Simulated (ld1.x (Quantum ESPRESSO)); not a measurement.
**Cutoff test, Zn (Z = 30), PAW**

* Element: zinc (Zn)
* Generator: ld1.x (Quantum ESPRESSO) 7.5
* Type: PAW
* Functional: LDA (PZ)
* Relativity: scalar-relativistic
* Frozen core: [Ne] 3s2
* Valence charge: 18
* Reference configuration: 3p6 3d10 4s0 4p0 (charge +2)
* Partial waves: 4s (bound, empty): rcut 1.25, rcutus 1.45 bohr; 4s channel at -1.2 Ry: rcut 1.25, rcutus 1.45 bohr; 3p (bound): rcut 1.10, rcutus 1.20 bohr; 4p (bound, empty): rcut 1.10, rcutus 1.20 bohr; 3d (bound): rcut 0.90, rcutus 1.20 bohr; 3d channel at 2.45 Ry: rcut 0.90, rcutus 1.20 bohr
* Local potential: all-electron potential smoothed inside 1.35 bohr (lloc = -1)
* Core correction: Bessel-smoothed model core inside 1.00 bohr
* Augmentation charge: BESSEL, radius 0.70 bohr

The pseudo-atom Hamiltonian at the reference potential is diagonalised in spherical Bessel functions j_l(qr) that vanish at 20 bohr, with q² up to the cutoff. All-electron valence levels (Ry): 4s -1.7083, 3p -7.6627, 4p -1.1537, 3d -2.2948.

How do the lowest levels (Ry) of each channel move with the cutoff, and are there ghosts?

| cutoff (Ry) | s #1 | s #2 | p #1 | p #2 | p #3 | d #1 | d #2 | f #1 | Σ f·Δε (mRy) |
| --- | --- | --- | --- | --- | --- | --- | --- | --- | --- |
| 8 | -2.0183 | -0.6493 | -4.3286 | -0.7996 | -0.3561 | -0.7168 | -0.3303 | -0.2634 | 35785.7 |
| 15 | -2.0218 | -0.6502 | -6.5086 | -0.9645 | -0.3997 | -1.0183 | -0.3994 | -0.2635 | 19691.0 |
| 30 | -3.9519 | -1.2582 | -7.5275 | -1.0575 | -0.4230 | -1.9270 | -0.4914 | -0.2635 | 4490.5 |
| 45 | -11.2482 | -1.7018 | -7.6492 | -1.0880 | -0.4306 | -2.2244 | -0.5108 | -0.2636 | 785.9 |
| 70 | -11.5898 | -1.7077 | -7.6617 | -1.1323 | -0.4423 | -2.2922 | -0.5193 | -0.2636 | 33.4 |
| 100 | -11.5975 | -1.7084 | -7.6626 | -1.1530 | -0.4480 | -2.2940 | -0.5236 | -0.2636 | 9.4 |
| 160 | -11.6067 | -1.7085 | -7.6628 | -1.1537 | -0.4482 | -2.2948 | -0.5241 | -0.2636 | 1.2 |
| 230 | -11.6077 | -1.7085 | -7.6628 | -1.1538 | -0.4482 | -2.2949 | -0.5241 | -0.2636 | 0.3 |
| 400 | -11.6079 | -1.7085 | -7.6628 | -1.1538 | -0.4482 | -2.2949 | -0.5241 | -0.2636 | 0.0 |

Result: ghost state, extra bound levels that the all-electron valence spectrum of the same l lacks: s at -157.9 eV (a true bound ghost makes a file unfit for plane-wave use); 10 mRy is reached at 100 Ry and 1 mRy at 180 Ry.

Test run stopped at test 1 of 9 (negative rho).

Run time: the run behind this took 1.1 s of wall time on one thread (processor not recorded).
